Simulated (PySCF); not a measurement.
## A survey of ¹⁵N NMR shifts

- shielding tensors at PBE0/pcSseg-1 (GIAO)
- structure optimised with GFN2-xTB
- program: PySCF
- one conformer, non-relativistic, one averaged value for each set of equivalent atoms, gas phase

Shieldings were converted by a linear fit to measured shifts: ¹⁵N: δ = -148.07 − 0.921σ (rms 6.3 ppm, 71 shifts vs CH3NO2, solution or neat liquid). Occasional misses reach two or three times the rms, and more in compound classes unlike the fitted ones.

(1) Give the ¹⁵N shifts of `CSc1ccpc(C#N)n1`, `CCCn1cc(C#N)nn1`, `O=Cc1ccncc1`.

(2) Order these by ¹⁵N shift, lowest first.
A. CCN[SiH2][C@H](C)C(C)=S
B. O=Cc1ccccn1
C. C#C/C(=C\C#N)OC

Results:

(1) 
| compound | environment | δ (ppm) |
| --- | --- | --- |
| [CH3:1][S:2][c:3]1[cH:4][cH:5][p:6][c:7]([C:8]#[N:9])[n:10]1 | N10: pyridine-type ring nitrogen | -57.7 |
| [CH3:1][S:2][c:3]1[cH:4][cH:5][p:6][c:7]([C:8]#[N:9])[n:10]1 | N9: nitrile nitrogen | -95.8 |
| [CH3:1][CH2:2][CH2:3][n:4]1[cH:5][c:6]([C:7]#[N:8])[n:9][n:10]1 | N10: pyridine-type nitrogen of an azole | -20.0 |
| [CH3:1][CH2:2][CH2:3][n:4]1[cH:5][c:6]([C:7]#[N:8])[n:9][n:10]1 | N9: pyridine-type nitrogen of an azole | -28.2 |
| [CH3:1][CH2:2][CH2:3][n:4]1[cH:5][c:6]([C:7]#[N:8])[n:9][n:10]1 | N8: nitrile nitrogen | -93.3 |
| [CH3:1][CH2:2][CH2:3][n:4]1[cH:5][c:6]([C:7]#[N:8])[n:9][n:10]1 | N4: pyrrole-type ring nitrogen | -141.3 |
| O=Cc1ccncc1 | pyridine-type ring nitrogen | -41.5 |

(2) A (-357.4 ppm, nitrogen bonded to C, Si, H), C (-91.3 ppm, nitrile nitrogen), B (-56.7 ppm, pyridine-type ring nitrogen).

Cost: 6 timed runs behind this (PBE0/pcSseg-1 NMR shielding; inputs of 13 to 24 atoms) needed 15 to 98 s of wall time each (median 38 s), on one thread of Arm Neoverse V1 or Intel Xeon 6975P-C (where recorded). Some hosts were shared with other jobs.
